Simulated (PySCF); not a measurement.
C₄H₉FGe.
Structure used (PBE0-D3(BJ)/def2-SVP), in Å, numbered top down from 1:
```xyz
15
C4H9FGe angstrom
C      2.0272    0.3576    0.1611
C      0.6034    0.1266   -0.2914
Ge    -0.9580    1.2925    0.1290
C     -1.6278   -0.5726    0.2029
C     -0.1724   -1.0213    0.3818
F      0.1167   -1.0054    1.7379
H      2.6725   -0.5045   -0.0798
H      2.4609    1.2425   -0.3282
H      2.0745    0.5113    1.2485
H      0.5558   -0.0365   -1.3823
H     -0.9041    2.0284    1.4777
H     -1.5012    2.2326   -0.9652
H     -2.0278   -0.8794   -0.7751
H     -2.3015   -0.9164    0.9988
H      0.0733   -2.0366    0.0184
```

Level of theory: core-valence-separated Tamm–Dancoff BHandHLYP/aug-pcX-1 (pcseg-1 on H, def2-SVPD on Ge) in PySCF, non-relativistic, gas phase, PBE0-D3(BJ)/def2-SVP geometry. BHandHLYP without relativity tends to put these K edges a few eV too low, so spacings mean more than positions.

The lowest roots of each edge with f over 0.003 (five at most, numbered afresh; weaker and dark ones are left out), with transition dipoles (au) in the frame of the coordinates:

```
root  edge  E (eV)       μx       μy       μz
   1     C  284.84  -0.0084   0.0588  -0.0011
   2     C  284.89   0.0386  -0.0606  -0.0026
   3     C  285.25  -0.0300  -0.0114   0.0056
   4     C  285.51   0.0295   0.0304   0.0331
   5     C  285.59  -0.0037   0.0131   0.0545
   6     F  685.44  -0.0071   0.0009  -0.0393
   7     F  686.39  -0.0051  -0.0006   0.0147
   8     F  686.53   0.0088   0.0045   0.0198
   9     F  687.04  -0.0043   0.0081  -0.0108
  10     F  687.82   0.0003   0.0105   0.0092
```

Q: What are the oscillator strengths?

A: f = (2/3) ΔE |μ|², with ΔE in hartree (27.2114 eV):

```json
{"root": "1", "ΔE (Eh)": "10.4678", "|μ|² (au)": "0.003529", "f": "0.025", "core hole on": "C4"}
{"root": "2", "ΔE (Eh)": "10.4694", "|μ|² (au)": "0.005169", "f": "0.036", "core hole on": "C2"}
{"root": "3", "ΔE (Eh)": "10.4826", "|μ|² (au)": "0.001061", "f": "0.007", "core hole on": "C1"}
{"root": "4", "ΔE (Eh)": "10.4924", "|μ|² (au)": "0.002890", "f": "0.020", "core hole on": "C4"}
{"root": "5", "ΔE (Eh)": "10.4953", "|μ|² (au)": "0.003156", "f": "0.022", "core hole on": "C2"}
{"root": "6", "ΔE (Eh)": "25.1895", "|μ|² (au)": "0.001596", "f": "0.027", "core hole on": "F6"}
{"root": "7", "ΔE (Eh)": "25.2245", "|μ|² (au)": "0.000242", "f": "0.004", "core hole on": "F6"}
{"root": "8", "ΔE (Eh)": "25.2295", "|μ|² (au)": "0.000490", "f": "0.008", "core hole on": "F6"}
{"root": "9", "ΔE (Eh)": "25.2482", "|μ|² (au)": "0.000201", "f": "0.003", "core hole on": "F6"}
{"root": "10", "ΔE (Eh)": "25.2768", "|μ|² (au)": "0.000195", "f": "0.003", "core hole on": "F6"}
```

Q: Molecules are fixed in this frame and the field points along y. What effective strengths 3 f cos²θ do the roots have (θ between field and μ)?

A: root 1 (C4): 0.072, root 2 (C2): 0.077, root 3 (C1): 0.003, root 4 (C4): 0.019, root 5 (C2): 0.004, root 6 (F6): 0.000, root 7 (F6): 0.000, root 8 (F6): 0.001, root 9 (F6): 0.003, root 10 (F6): 0.006. Averaged over all orientations cos²θ is 1/3, which gives f back.

 Relativistic effects, spin–orbit coupling among them, are left out although an element past zinc is present.

Rough CPU time on one thread of a shared machine: about 70 s.

One conformer stands for the species.

Time and hardware: the PySCF run behind this (15 atoms in its input) took 75 s on one thread (processor not recorded).
